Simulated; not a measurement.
Results of a calculation; reference values are marked as such.
Charge is removed step by step from the 6p level of neutral copernicium, starting from [Rn] 5f14 6d10 7s2. Level of theory: scalar-relativistic Kohn-Sham, BLYP, spin-unpolarised, spherical densities, point nucleus (a radial shooting solver on a logarithmic mesh with Libxc functionals).

removed (e)  E - E(0) (eV)  eigenvalue (eV)  E minus straight line (eV)
0                    0.000          -60.902                       0.000
0.1                  6.138          -62.102                      -0.565
0.2                 12.396          -63.322                      -1.010
0.3                 18.777          -64.560                      -1.331
0.4                 25.283          -65.816                      -1.528
0.5                 31.916          -67.090                      -1.599
0.6                 38.676          -68.379                      -1.541
0.7                 45.566          -69.684                      -1.354
0.8                 52.587          -71.005                      -1.036
0.9                 59.741          -72.340                      -0.585
1                   67.029          -73.689                       0.000

Removing the whole electron costs 67.029 eV by Delta-SCF, against 60.902 eV from minus the eigenvalue at the starting occupation. Slater's transition state (half an electron removed) gives 67.090 eV. Integrating minus the eigenvalue over the occupation (Janak's theorem) gives 67.158 eV. In this scalar-relativistic scheme the density is built from large components alone, so the theorem holds only approximately. The mean slope of the eigenvalue, de/dn, is 12.8 eV per electron.

Cost: 11 timed runs behind this needed 0.27 to 0.29 s of wall time each (median 0.27 s), on one thread (processor not recorded).
